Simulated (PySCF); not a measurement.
Ligands exchanged one at a time, Ge Cl-OCH3. Isolated molecules, 0 K electronic values unless said otherwise. One relaxed conformer stands for each flexible species; it need not be the lowest. Strings in code marks are SMILES.

Method: M06-2X/def2-TZVP // PBE0-D3(BJ)/def2-SVP run with PySCF. All candidates: neutral, multiplicity 1. Delta-SCF ions had no search for a lower state. Excitations are Tamm–Dancoff values on a coarser integration grid. The basis has no diffuse functions, so Rydberg states are missing or too high.

- HOMO = -10.05 eV
- T1 excitation (TDA) = 6.95 eV
- vertical ionisation energy (Delta-SCF) = 10.86 eV

Task: Say which member has these values.
A) `C[O][Ge]([Cl])([Cl])[O]C` (C–O–Ge–Cl torsion 58°, Cl–Ge–O–C torsion 58°)
B) `C[O][Ge]([Cl])([Cl])[Cl]`
C) `C[O][Ge]([Cl])([O]C)[O]C`

Result: C, `C[O][Ge]([Cl])([O]C)[O]C`. The others give `C[O][Ge]([Cl])([Cl])[O]C` (C–O–Ge–Cl torsion 58°, Cl–Ge–O–C torsion 58°): -10.26 eV, 6.66 eV, 11.04 eV; `C[O][Ge]([Cl])([Cl])[Cl]`: -10.52 eV, 6.41 eV, 11.30 eV
